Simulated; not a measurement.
```yaml
crystal:
  periodic: [false, false, false]
  atoms:
    - {symbol: Cd, position_ang: [-1.051618, -2.624893, 0.953660]}
    - {symbol: Se, position_ang: [1.023840, -3.679214, 0.168149]}
    - {symbol: Cd, position_ang: [2.282424, -1.695420, 0.882463]}
    - {symbol: Se, position_ang: [3.473382, 0.332187, 1.587727]}
    - {symbol: Cd, position_ang: [2.529514, 1.562580, -0.318350]}
    - {symbol: Se, position_ang: [1.662671, 2.799561, -2.251849]}
    - {symbol: Cd, position_ang: [-0.696955, 2.418298, -1.679330]}
    - {symbol: Se, position_ang: [-3.118257, 2.192948, -1.335543]}
    - {symbol: Cd, position_ang: [-2.999699, 0.276099, 0.193829]}
    - {symbol: Se, position_ang: [-3.105302, -1.582156, 1.799243]}
basis:
  gaussian: {orbitals: def2-TZVP}
magnetization: {spin_polarized: true, initial_magnetization: 2}
hamiltonian: {xc: pbe0, dispersion: d4}
scf: {omitted_lower_state_checks: [starts]}
output: {orbitals: {seedname: orbitals}}
```

```sh
$ dft run in.yaml --threads 4 --pin off --events-out ev --progress --plain --max-ram 6963MiB
```

Q: Does this run fit into the memory that it is given?

A: No. It has 440 basis functions, and the program plans for 10 GiB where 7 GiB are given.

Timing: the PBE0-D4/def2-TZVP single point behind this (10 atoms in its input) lasted 3.5 s of wall time on 4 threads of Intel Xeon 6975P-C. The host was shared, so the time is rough. The program was a development build.
